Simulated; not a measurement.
The numbers below are computed, except where a source is named.
Polarisability of the neptunium ion Np+, [Rn] 5f4 6d1 7s1, at imaginary frequency. Level of theory: scalar-relativistic Kohn-Sham, LDA (Slater exchange, Perdew-Wang correlation), spin-unpolarised, spherical densities, finite nucleus; Fermi nuclear charge, rms radius 5.7436 fm (a radial shooting solver on a logarithmic mesh with Libxc functionals). Response by self-consistent Sternheimer equations with the Hartree and adiabatic LDA kernel, the relativistic mass of each level held fixed and spin-orbit coupling left out.

| w (hartree) | alpha1(iw) (bohr^3) |
|---|---|
| 0.00266 | 66.95 |
| 0.0143 | 66.47 |
| 0.0360 | 63.93 |
| 0.0697 | 57.34 |
| 0.118 | 46.61 |
| 0.186 | 34.55 |
| 0.280 | 24.27 |
| 0.413 | 16.80 |
| 0.605 | 11.60 |
| 0.892 | 7.825 |
| 1.35 | 4.953 |
| 2.12 | 2.814 |
| 3.59 | 1.366 |
| 6.94 | 0.5070 |
| 17.5 | 0.1135 |

Static values: alpha1 = 66.97 bohr^3 (9.924 angstrom^3; uncoupled 116.0).

The run behind this took 0.98 s (wall time) on one thread (processor not recorded).
